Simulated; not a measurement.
Mc, 115 electrons, occupied as [Rn] 5f14 6d10 7s2 7p3 (a chosen configuration; the ground configuration is not known). All-electron calculation, scalar-relativistic Kohn-Sham, PW91, spin-polarised, spherical densities, point nucleus; open shells are filled with parallel spins first (spin-orbit coupling, left out, can overturn this in heavy ions). Program: a radial shooting solver on a logarithmic mesh with Libxc functionals.

Normalised radial functions P(r) = r R(r), r in bohr:

r,6d up,6d down
0.0004367,0.0000,0.0000
0.0006014,0.0000,0.0000
0.0008282,0.0000,0.0000
0.001141,0.0001,0.0001
0.001583,0.0001,0.0001
0.00218,0.0003,0.0003
0.003003,0.0006,0.0006
0.004135,0.0014,0.0014
0.005695,0.0031,0.0032
0.007842,0.0069,0.0069
0.0108,0.0148,0.0149
0.01487,0.0307,0.0310
0.02065,0.0614,0.0620
0.02843,0.1115,0.1127
0.03916,0.1801,0.1820
0.05392,0.2422,0.2448
0.07426,0.2356,0.2381
0.1023,0.0864,0.0874
0.1408,-0.1816,-0.1835
0.1939,-0.3388,-0.3424
0.2692,-0.1018,-0.1029
0.3708,0.3633,0.3672
0.5106,0.4444,0.4490
0.7031,-0.1116,-0.1133
0.9683,-0.7666,-0.7750
1.333,-0.9456,-0.9536
1.836,-0.6804,-0.6771
2.529,-0.3287,-0.3153
3.511,-0.1028,-0.0942
4.835,-0.0199,-0.0177
6.658,-0.0020,-0.0016
9.169,-0.0001,-0.0001

6d up: eigenvalue -21.616 eV, 3 radial nodes at r = 0.114, 0.289, 0.669 bohr, <r> = 1.48 bohr, 90 % of the charge inside 2.19 bohr. 6d down: eigenvalue -21.268 eV, 3 radial nodes at r = 0.114, 0.289, 0.669 bohr, <r> = 1.46 bohr, 90 % of the charge inside 2.15 bohr.

The calculation behind this took 0.61 s of wall time on one thread (processor not recorded).
